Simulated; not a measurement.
C$_{2}$H$_{6}$AuClS, singlet, geometry from GFN2-xTB (such geometries of metal compounds can be far from the true shape) (core potentials on Au); B3LYP/def2-SV(P) run with an electronic-structure code.

A correct input:

Here is a job for the program.
Input:
```yaml
crystal:
  periodic: [false, false, false]
  atoms:
    - {symbol: Au, position_ang: [0.30476723, -0.29058866, -0.00028544]}
    - {symbol: Cl, position_ang: [2.38811518, -1.05151819, 0.36297581]}
    - {symbol: C, position_ang: [-1.56665316, 2.07998053, -1.32026965]}
    - {symbol: S, position_ang: [-1.86517650, 0.56366068, -0.36026115]}
    - {symbol: C, position_ang: [-2.29171734, 1.31702382, 1.23988425]}
    - {symbol: H, position_ang: [-0.81144257, 2.68884717, -0.83391350]}
    - {symbol: H, position_ang: [-2.50458318, 2.62116853, -1.40614405]}
    - {symbol: H, position_ang: [-1.22402796, 1.77452577, -2.30342799]}
    - {symbol: H, position_ang: [-1.49240385, 1.97229823, 1.57051595]}
    - {symbol: H, position_ang: [-2.42836961, 0.50724411, 1.94902311]}
    - {symbol: H, position_ang: [-3.22069459, 1.86763247, 1.12239821]}
basis:
  gaussian:
    orbitals: def2-SV_P_.json
hamiltonian:
  xc: b3lyp
```
The basis file holds def2-SV(P) in the JSON format of the Basis Set Exchange.

It converges to -1073.74706 Eh.

Edit:
```diff
   xc: b3lyp
+accuracy: tight
```

Q: What does the program do after this edit?

A: accuracy has a value that isn't offered. The program stops before any SCF cycle: `Error: YAML parse error: error: line 20 column 1: unknown variant 'tight', expected one of low, medium, high`.

Edit:
```diff
 crystal:
-  periodic: [false, false, false]
   atoms:
```

Q: What happens when this is run?

A: periodic was left out. The program stops before any SCF cycle: `Error: YAML parse error: error: line 2 column 3: crystal: missing field 'lattice' (a structure is typed as 'lattice' and 'atoms', a molecule's as 'atoms' in Å alone, or read from a run's directory, 'checkpoint')`.

Edit:
```diff
   xc: b3lyp
+total_charge: 0.5
```

Q: Predict the outcome of the edited job.

A: The charge isn't a whole number. The program stops before any SCF cycle: `Error: invalid value for 'total_charge': a molecule in open space takes a whole number`.

Edit:
Input:
```diff
   atoms:
-    - {symbol: Au, position_ang: [0.30476723, -0.29058866, -0.00028544]}
-    - {symbol: Cl, position_ang: [2.38811518, -1.05151819, 0.36297581]}
-    - {symbol: C, position_ang: [-1.56665316, 2.07998053, -1.32026965]}
-    - {symbol: S, position_ang: [-1.86517650, 0.56366068, -0.36026115]}
-    - {symbol: C, position_ang: [-2.29171734, 1.31702382, 1.23988425]}
-    - {symbol: H, position_ang: [-0.81144257, 2.68884717, -0.83391350]}
-    - {symbol: H, position_ang: [-2.50458318, 2.62116853, -1.40614405]}
-    - {symbol: H, position_ang: [-1.22402796, 1.77452577, -2.30342799]}
-    - {symbol: H, position_ang: [-1.49240385, 1.97229823, 1.57051595]}
-    - {symbol: H, position_ang: [-2.42836961, 0.50724411, 1.94902311]}
-    - {symbol: H, position_ang: [-3.22069459, 1.86763247, 1.12239821]}
+    - {symbol: Au, position_ang: [0.57592660, -0.54913298, -0.00053940]}
+    - {symbol: Cl, position_ang: [4.51288364, -1.98708139, 0.68592487]}
+    - {symbol: C, position_ang: [-2.96054540, 3.93059355, -2.49494805]}
+    - {symbol: S, position_ang: [-3.52467276, 1.06516431, -0.68079491]}
+    - {symbol: C, position_ang: [-4.33071813, 2.48881432, 2.34304166]}
+    - {symbol: H, position_ang: [-1.53340422, 5.08118474, -1.57586813]}
+    - {symbol: H, position_ang: [-4.73297627, 4.95329065, -2.65722715]}
+    - {symbol: H, position_ang: [-2.31307761, 3.35336771, -4.35284805]}
+    - {symbol: H, position_ang: [-2.82023454, 3.72710349, 2.96784502]}
+    - {symbol: H, position_ang: [-4.58895349, 0.95855245, 3.68311989]}
+    - {symbol: H, position_ang: [-6.08623071, 3.52931387, 2.12102522]}
 basis:
```

Q: What happens when this is run?

A: Coordinates in bohr were typed under position_ang. The run ends without an error, but with the wrong result: -1072.50174 Eh against -1073.74706 Eh for the correct input (781.5 kcal/mol).
